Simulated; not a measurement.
**A saddle search, step by step**

C₂H₁₄AlNOSi₂, singlet, PBE0-D4/def2-SVP. Settings; a guess of the unstable mode was typed too, and convergence needs a confirmed negative curvature besides the force tolerance:

```yaml
hamiltonian: {xc: pbe0, dispersion: d4}
saddle:
  f_tol: 0.1
  max_steps: 40
```

Start:

```
21
angstrom
Al 0.4521 0.6328 -0.3354
C 0.8451 1.6015 1.4969
C 1.9534 0.3261 -1.4607
N -0.7055 -0.8015 -0.0579
Si -2.3794 -0.6410 0.4459
Si -0.1040 -2.4082 -0.3663
H -0.0382 2.1176 0.4510
O -0.5169 2.2529 -0.5609
H 0.0998 1.7528 2.2715
H 1.2596 0.5732 1.8117
H 1.9215 2.1386 1.4272
H 1.8196 -0.0435 -2.4305
H 2.6472 -0.5381 -1.0435
H 2.5507 1.1453 -1.6765
H -2.5115 -1.0660 1.8986
H -2.7464 0.8037 0.3258
H -3.2625 -1.3835 -0.3049
H -0.1441 -2.7402 -1.8195
H 1.2900 -2.6303 0.2556
H -1.0356 -3.4537 0.3304
H -1.4587 2.1753 -0.6239
```

```json
{"step": "1", "energy less the last (meV)": "1113.4", "largest force component (eV/Å)": "3.630"}
{"step": "2", "energy less the last (meV)": "243.8", "largest force component (eV/Å)": "1.607"}
{"step": "3", "energy less the last (meV)": "65.2", "largest force component (eV/Å)": "0.888"}
{"step": "4", "energy less the last (meV)": "23.9", "largest force component (eV/Å)": "0.356"}
{"step": "5", "energy less the last (meV)": "16.0", "largest force component (eV/Å)": "0.163"}
{"step": "6", "energy less the last (meV)": "14.1", "largest force component (eV/Å)": "0.143"}
{"step": "7", "energy less the last (meV)": "12.9", "largest force component (eV/Å)": "0.083"}
{"step": "8", "energy less the last (meV)": "10.5", "largest force component (eV/Å)": "0.031"}
{"step": "9", "energy less the last (meV)": "9.7", "largest force component (eV/Å)": "0.046"}
{"step": "10", "energy less the last (meV)": "8.3", "largest force component (eV/Å)": "0.062"}
{"step": "11", "energy less the last (meV)": "7.4", "largest force component (eV/Å)": "0.015"}
{"step": "12", "energy less the last (meV)": "6.4", "largest force component (eV/Å)": "0.019"}
{"step": "13", "energy less the last (meV)": "4.9", "largest force component (eV/Å)": "0.039"}
{"step": "14", "energy less the last (meV)": "3.9", "largest force component (eV/Å)": "0.029"}
{"step": "15", "energy less the last (meV)": "7.5", "largest force component (eV/Å)": "0.370"}
{"step": "16", "energy less the last (meV)": "1.3", "largest force component (eV/Å)": "0.033"}
{"step": "17", "energy less the last (meV)": "7.9", "largest force component (eV/Å)": "0.401"}
{"step": "18", "energy less the last (meV)": "0.2", "largest force component (eV/Å)": "0.029"}
{"step": "19", "energy less the last (meV)": "0.0", "largest force component (eV/Å)": "0.002"}
```

Step 14, positions (Å) and forces (eV/Å):

```tsv
atom	x	y	z	Fx	Fy	Fz
Al1	0.443	0.555	-0.360	-0.004	0.008	0.005
C2	0.809	1.635	1.440	-0.011	-0.022	0.021
C3	2.072	0.246	-1.374	-0.002	-0.008	0.001
N4	-0.702	-0.849	-0.086	-0.010	-0.026	0.007
Si5	-2.269	-0.660	0.641	0.024	-0.003	-0.006
Si6	-0.180	-2.463	-0.507	-0.008	0.029	0.007
H7	-0.046	2.147	0.359	-0.002	0.001	-0.002
O8	-0.498	2.134	-0.751	0.001	-0.013	0.003
H9	0.117	2.078	2.178	0.016	-0.002	-0.015
H10	1.067	0.654	1.888	-0.006	0.024	-0.014
H11	1.732	2.233	1.427	-0.002	-0.004	0.001
H12	1.856	-0.188	-2.365	0.003	0.008	0.001
H13	2.756	-0.451	-0.861	-0.001	0.004	0.005
H14	2.623	1.186	-1.539	-0.003	-0.002	-0.003
H15	-2.356	-1.208	2.032	0.000	0.002	-0.002
H16	-2.582	0.808	0.722	0.004	0.001	0.000
H17	-3.356	-1.303	-0.164	-0.002	0.000	0.002
H18	-0.106	-2.678	-1.987	0.001	0.003	-0.003
H19	1.173	-2.768	0.058	-0.001	0.000	0.000
H20	-1.155	-3.452	0.056	0.001	-0.002	-0.002
H21	-1.463	2.157	-0.771	0.004	0.003	-0.003
```

Last step (19):

```xyz
21
angstrom
Al 0.4444 0.5436 -0.3572
C 0.7310 1.6829 1.4205
C 2.1109 0.2218 -1.3058
N -0.6874 -0.8712 -0.0855
Si -2.1866 -0.6930 0.7735
Si -0.2120 -2.4593 -0.6343
H -0.0915 2.1500 0.3052
O -0.4953 2.0982 -0.8281
H 0.1387 2.4066 2.0078
H 0.7036 0.7638 2.0345
H 1.7672 2.0545 1.4009
H 1.9441 -0.2817 -2.2728
H 2.7987 -0.4157 -0.7253
H 2.6362 1.1679 -1.5149
H -2.1622 -1.2755 2.1538
H -2.4755 0.7743 0.9168
H -3.3412 -1.3091 0.0462
H -0.0973 -2.5338 -2.1255
H 1.1087 -2.8777 -0.0656
H -1.2424 -3.4549 -0.1960
H -1.4559 2.1222 -0.9140
```

The run took 3.1 min on 4 CPU threads of an AMD EPYC 7R13 and a share of one NVIDIA H100 (shared host), with 1.1 GiB of host memory at its peak.
